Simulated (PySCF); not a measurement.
Isomers of C6H11NSSi2, mass 185.015 u with the commonest isotopes. Computed with PBE0/pcSseg-1 in PySCF (dipole) on a GFN2-xTB geometry, gas phase. One conformer each, none proved a minimum here; rigid rotors.

Question: Order these by out-of-plane moment Σ m c² = (Ia + Ib − Ic)/2, largest first.
A. `[CH3:1][C:2](=[S:3])[C:4]1=[CH:5][Si@@H:6]([NH:7][SiH3:8])[CH:9]=[CH:10]1` with C1–C2–C4–C5 0°, C5–Si6–N7–Si8 -169°
B. `[SiH3:1][NH:2][SiH2:3][S:4][c:5]1[cH:6][cH:7][cH:8][cH:9][cH:10]1` with Si1–N2–Si3–S4 176°, N2–Si3–S4–C5 -170°, Si3–S4–C5–C6 -22°
C. `[SH:1][SiH2:2][SiH2:3][NH:4][c:5]1[cH:6][cH:7][cH:8][cH:9][cH:10]1` with H–S1–Si2–Si3 -51°, S1–Si2–Si3–N4 -176°, Si2–Si3–N4–C5 180°, Si3–N4–C5–C6 -178°

Answer: A (39.71 u·Å²), B (16.79 u·Å²), C (6.82 u·Å²).

Question: Order these by rotational constant B, largest first.
A. `[SH:1][SiH2:2][SiH2:3][NH:4][c:5]1[cH:6][cH:7][cH:8][cH:9][cH:10]1` with H–S1–Si2–Si3 -51°, S1–Si2–Si3–N4 -176°, Si2–Si3–N4–C5 180°, Si3–N4–C5–C6 -178°
B. `[CH3:1][C:2](=[S:3])[C:4]1=[CH:5][Si@@H:6]([NH:7][SiH3:8])[CH:9]=[CH:10]1` with C1–C2–C4–C5 0°, C5–Si6–N7–Si8 -169°
C. `[SiH3:1][NH:2][SiH2:3][S:4][c:5]1[cH:6][cH:7][cH:8][cH:9][cH:10]1` with Si1–N2–Si3–S4 176°, N2–Si3–S4–C5 -170°, Si3–S4–C5–C6 -22°

Answer: B (339.2 MHz), C (323.7 MHz), A (281.5 MHz).

Question: Order these by dipole moment, smallest first.
A. `[SH:1][SiH2:2][SiH2:3][NH:4][c:5]1[cH:6][cH:7][cH:8][cH:9][cH:10]1` with H–S1–Si2–Si3 -51°, S1–Si2–Si3–N4 -176°, Si2–Si3–N4–C5 180°, Si3–N4–C5–C6 -178°
B. `[CH3:1][C:2](=[S:3])[C:4]1=[CH:5][Si@@H:6]([NH:7][SiH3:8])[CH:9]=[CH:10]1` with C1–C2–C4–C5 0°, C5–Si6–N7–Si8 -169°
C. `[SiH3:1][NH:2][SiH2:3][S:4][c:5]1[cH:6][cH:7][cH:8][cH:9][cH:10]1` with Si1–N2–Si3–S4 176°, N2–Si3–S4–C5 -170°, Si3–S4–C5–C6 -22°

Answer: C (0.75 D), A (1.43 D), B (2.92 D).

```tsv
SMILES	point group	Ia (u·Å²)	Ib (u·Å²)	Ic (u·Å²)	κ	μa (D)	μb (D)	μc (D)
S[SiH2][SiH2]Nc1ccccc1	–	144.17	1795.37	1925.90	-0.99	1.01	0.72	0.71
CC(=S)C1=C[Si@@H](N[SiH3])C=C1	C1	201.28	1489.78	1611.65	-0.98	2.28	1.80	0.27
[SiH3]N[SiH2]Sc1ccccc1	C1	162.76	1561.16	1690.34	-0.98	0.20	0.55	0.47
```

Time and hardware: 3 timed runs behind this (PBE0/pcSseg-1 NMR shielding; inputs of 21 atoms) needed 1.8 to 2.8 min of wall time each, on one thread of Arm Neoverse N1. The hosts were shared with other jobs.
